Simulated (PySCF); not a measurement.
C₃H₇NO, charge -1, doublet, geometry from GFN2-xTB (a state made from the parent by changing its charge; the spin is typed, not shown lowest) (in this run its highest filled SCF level lies above zero, so its values depend strongly on the basis, on diffuse functions most of all). Base run: PBE/6-31G* run with PySCF.

Here is a job for PySCF.
```python
from pyscf import gto, scf, dft

mol = gto.M(
    atom='''
C     1.67947948   -0.16325943    0.40714764
N     0.25118246   -0.03556484    0.48090643
C    -0.42054349   -1.29990753    0.39435751
C    -0.27867694    0.95458909   -0.52046636
O    -1.51494248    0.84941816   -0.89568702
H     2.12546077    0.83306927    0.42237108
H     2.05322832   -0.72675810    1.27502337
H     2.03871969   -0.68379075   -0.50809204
H    -1.45606351   -1.07622821    0.13080096
H     0.00126539   -1.97015548   -0.38190854
H    -0.37922531   -1.82928010    1.35792211
H     0.09632288    1.95821932   -0.18319870
''',
    basis='6-31g*',
    charge=-1,
    spin=1,
    verbose=5,
)

mf = dft.UKS(mol)
mf.xc = 'pbe'
mf.kernel()
mf.analyze()
```

The base run was repeated with changes; each row names its change, and settings that it needs were set with it.

```csv
change,ΔE vs base (eV),<S^2>,SCF cycles,outcome
base,0.00,0.752,13,converged
charge = 0; multiplicity = 1,-1.20,0.000,12,converged
charge = -1; multiplicity = 4,5.86,3.754,16,converged
reference = restricted open-shell,0.02,0.750,17,converged
charge = 0; multiplicity = 3; reference = restricted open-shell,1.88,2.000,19,converged
charge = 1; multiplicity = 2,-,-,15,not converged
charge = -1; multiplicity = 6,14.32,8.757,18,converged
charge = 1; multiplicity = 2; reference = restricted open-shell,7.86,0.750,16,converged
charge = 0; multiplicity = 3,1.83,2.004,13,converged
charge = -1; multiplicity = 6; reference = restricted open-shell,-,-,50,not converged
charge = -2; multiplicity = 1,8.57,0.000,16,converged
```

Open shells are given as the SCF converged; they aren't shown to be the lowest states, and a large step between rows can be another state.

All states are at the same geometry, so the differences are vertical. Another spin state of an ion may lie lower. Anions depend strongly on diffuse functions, and one that lies above the neutral species isn't bound at this level. A row whose <S^2> is well above S(S+1) is a mixture of spin states.
